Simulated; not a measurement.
The tin ion Sn2+, 48 electrons, occupied as [Kr] 4d10 5s2.

Calculated with a radial shooting solver on a logarithmic mesh with Libxc functionals: scalar-relativistic Kohn-Sham, LDA (Slater exchange, Perdew-Wang correlation), spin-unpolarised, spherical densities, point nucleus.

Energy parts (hartree):
total: -6171.08243
kinetic: 6441.55786
electron-nucleus: -14897.42766
Hartree: 2443.70438
exchange-correlation: -158.91701

Orbitals (lengths in bohr, moments of r in powers of bohr; r(90%) holds 90 % of the orbital's charge):
| orbital | occ. | eigenvalue (hartree) | r(90%) | <r> |
|---|---|---|---|---|
| 1s | 2 | -1065.655 | 0.0522 | 0.02908 |
| 2s | 2 | -161.4598 | 0.194 | 0.1256 |
| 2p | 6 | -145.0979 | 0.178 | 0.1096 |
| 3s | 2 | -31.66082 | 0.500 | 0.3399 |
| 3p | 6 | -26.31346 | 0.508 | 0.3381 |
| 3d | 10 | -18.05602 | 0.496 | 0.3148 |
| 4s | 2 | -5.55828 | 1.19 | 0.8182 |
| 4p | 6 | -3.93755 | 1.30 | 0.8854 |
| 4d | 10 | -1.59461 | 1.70 | 1.093 |
| 5s | 2 | -0.97496 | 3.20 | 2.204 |
| 5p | 0 | -0.66617 | 3.87 | 2.644 |
| 6s | 0 | -0.32644 | 7.11 | 4.995 |
| 5d | 0 | -0.31415 | 5.97 | 4.037 |
| 4f | 0 | -0.15489 | 9.60 | 6.231 |

The highest occupied level is 5s at -26.530 eV. The density falls to 0.001 e/bohr^3 at r = 3.67 bohr. Summed over all electrons, <r^2> = 34.36 bohr^2, which gives a Langevin (diamagnetic) susceptibility term of -27.2 x 10^-6 cm^3/mol. For comparison, the ionisation energy in NIST's Atomic Spectra Database is 30.506 eV (measured). In exact Kohn-Sham theory the highest level is minus the ionisation energy, but local and semilocal functionals leave it too shallow, through self-interaction and a potential that decays too fast; potentials with the right tail come closer.

The run behind this took 0.11 s (wall time) on one thread (processor not recorded).
